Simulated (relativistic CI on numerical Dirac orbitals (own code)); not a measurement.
Electric-dipole lines of No⁹⁴⁺

Method of calculation: Dirac-Coulomb-Breit CI, KLI orbitals optimised for each configuration, a model potential for QED, unscaled Slater integrals (own radial code, finite nucleus).

Configurations in the expansion (outside the closed core 1s2): 2s2 2p4, 2s 2p5, 2p6, 2s2 2p3 3s, 2s2 2p3 3p, 2s2 2p3 3d, 2p5 3s, 2p5 3p, 2p5 3d, 2s 2p4 3s, 2s 2p4 3p, 2s2 2p3 4s, 2s 2p4 3d, 2s2 2p3 4p, 2s2 2p3 4d, 2s2 2p3 4f. Levels of other configurations are missing.

```tsv
λ vac (nm)	Lower	Upper	A (s⁻¹)	gf	Branching (%)
0.04942	2s2 2p4 3P_2 [1]	2s2 2p3 3d 3P°_1 [92]	7.56e+15	8.30e-01	85.4
0.04943	2s2 2p4 3P_2 [1]	2s2 2p3 3d 3D°_2 [91]	7.67e+15	1.40e+00	95.1
0.04943	2s2 2p4 1S_0 [2]	2s2 2p3 3d 3D°_1 [94]	8.06e+15	8.86e-01	95.3
0.04944	2s2 2p4 3P_2 [1]	2s2 2p3 3d 3F°_3 [90]	7.60e+15	1.95e+00	96.1
0.04988	2s2 2p4 3P_2 [1]	2s2 2p3 4d 3D°_3 [68]	2.27e+15	5.94e-01	80.1
0.05269	2s2 2p4 3P_2 [1]	2s 2p4 3p 3D°_3 [44]	2.26e+15	6.59e-01	95.4
0.06560	2s2 2p4 3P_1 [3]	2s2 2p3 3d 3P°_2 [109]	3.17e+15	1.02e+00	88.0
0.06563	2s2 2p4 1D_2 [4]	2s2 2p3 3d 3F°_3 [110]	3.69e+15	1.67e+00	99.9
0.06568	2s 2p5 3P°_2 [5]	2s 2p4 3d 3D_3 [135]	4.67e+15	2.11e+00	88.4
0.06580	2s2 2p4 3P_1 [3]	2s2 2p3 3d 3S°_1 [105]	5.33e+15	1.04e+00	71.6
0.06584	2s2 2p4 1D_2 [4]	2s2 2p3 3d 1D°_2 [107]	7.01e+15	2.28e+00	97.4
0.06584	2s2 2p4 1D_2 [4]	2s2 2p3 3d 1F°_3 [106]	6.82e+15	3.10e+00	99.9
0.06585	2s2 2p4 3P_1 [3]	2s2 2p3 3d 3D°_2 [104]	6.90e+15	2.24e+00	95.6
0.06590	2s2 2p4 3P_2 [1]	2s2 2p3 3d 3D°_3 [25]	8.89e+15	4.05e+00	100.0
0.06598	2s2 2p4 3P_2 [1]	2s2 2p3 3d 3D°_2 [24]	3.94e+15	1.29e+00	99.9
0.06603	2s 2p5 1P°_1 [6]	2s 2p4 3d 1D_2 [138]	8.71e+15	2.85e+00	89.1
0.06611	2s 2p5 1P°_1 [6]	2s 2p4 3d 1P_1 [137]	5.96e+15	1.17e+00	90.4
0.06613	2s 2p5 3P°_2 [5]	2s 2p4 3d 3P_2 [132]	7.21e+15	2.36e+00	91.1
0.06618	2s2 2p4 1S_0 [2]	2s2 2p3 3d 1P°_1 [26]	5.52e+15	1.09e+00	91.2
0.06619	2s 2p5 3P°_2 [5]	2s 2p4 3d 3D_3 [130]	5.24e+15	2.41e+00	96.4
0.16522	2s2 2p4 3P_2 [1]	2s 2p5 1P°_1 [6]	5.25e+14	6.44e-01	72.8
0.16836	2s2 2p4 3P_2 [1]	2s 2p5 3P°_2 [5]	2.99e+14	6.35e-01	99.9
0.18622	2s2 2p3 3p 3D_3 [15]	2s2 2p3 4d 3F°_4 [63]	5.60e+14	2.62e+00	98.8
0.19031	2s2 2p3 3d 3D°_2 [19]	2s2 2p3 4f 3F_3 [73]	8.63e+14	3.28e+00	74.9
0.19051	2s2 2p3 3d 3F°_3 [20]	2s2 2p3 4f 3G_4 [75]	1.10e+15	5.41e+00	91.9
0.20037	2s2 2p3 3d 3F°_4 [23]	2s2 2p3 4f 3G_5 [80]	1.13e+15	7.47e+00	99.5
0.20096	2s2 2p3 3d 3D°_2 [24]	2s2 2p3 4f 3F_3 [81]	9.04e+14	3.83e+00	78.6
0.20166	2s2 2p3 3d 3D°_3 [25]	2s2 2p3 4f 3F_4 [79]	9.97e+14	5.47e+00	84.9
0.20219	2s2 2p3 3d 1P°_1 [26]	2s2 2p3 4f 1D_2 [82]	8.50e+14	2.61e+00	76.1
0.58008	2s2 2p3 3s 3P°_2 [11]	2s2 2p3 3p 3D_3 [15]	4.70e+13	1.66e+00	85.7
```

Terms are leading LS components. Brackets give the number of a level in order of energy, since labels repeat. The list gives strong lines, with weight on those to low levels, without lines whose two gauges differ by over a factor of 2.5, among the lowest 200 of 342 levels, so that lines to higher ones, which can be the strongest, are missing. Levels whose partners in the same complex of configurations lie outside the list can be far off, and so can their lines. Rates are taken at the computed energies, electric ones in the length gauge.

At this charge energies of transitions that change n are usually good to better than 1 %, and those within a shell (Δn = 0) to a few per cent.

LS names give the leading component of a level, which can be under half, so a name can repeat, a term be missing and a line seem to break the LS rules.

The run behind this took 0.59 s of wall time on one thread (processor not recorded).
